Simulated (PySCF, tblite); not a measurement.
## Sr2+ and acetone

A gas-phase complex of Sr2+ and acetone; charge +2, singlet. The structure comes from a short search (4 tight-binding starts) and was relaxed by PBE0-D3(BJ)/def2-SVP; another way of binding may lie lower. No frequency run checks that it is a minimum.

Parts: 1 = Sr2+ ([Sr+2]), atoms 1, charge +2; 2 = acetone (CC(C)=O), atoms 2–11.

```xyz
11

Sr   -0.847   -3.708   -1.057
C     0.774   -0.574   -3.746
C     0.244   -1.941   -3.892
C     0.169   -2.563   -5.228
O    -0.147   -2.579   -2.879
H     0.439    0.071   -4.573
H     1.875   -0.634   -3.853
H     0.537   -0.125   -2.774
H     0.056   -3.653   -5.183
H    -0.718   -2.135   -5.736
H     1.029   -2.277   -5.852
```
Atom numbers follow the order of the file, from 1.

```csv
contact,kind (by geometry),distance (Å),angle (°)
Sr1···O5,ion contact,2.255,-
```

Deforming the relaxed parts to their shape here costs 3.3 kcal/mol, which the interaction energies leave out.

Interaction energies are complex less parts, with the parts frozen as they stand in it; counterpoise-corrected, in kcal/mol (PySCF).

**Question.** How strongly do the parts interact, level by level?

**Answer.** 
```
                level  interaction  superposition error removed
PBE0-D3(BJ)/def2-TZVP       -82.04                        -0.44
 PBE-D3(BJ)/def2-TZVP       -82.30                        -0.58
```

**Question.** What holds them together? Decompose the PBE0-D3(BJ)/def2-TZVP energy: frozen parts, their antisymmetrised product, then relaxation.

**Answer.** electrostatic -63.1, Pauli repulsion +34.3, orbital relaxation -51.7, dispersion correction -2.0 kcal/mol, which sum to the value before the counterpoise correction; the Pauli term holds the exchange-correlation of the frozen density too. Of the attraction, 54 % is electrostatic, 44 % is orbital relaxation, 2 % is dispersion correction.

Atoms past Kr carry effective core potentials. Multiply charged ions in the gas phase bind far more strongly than in solution.
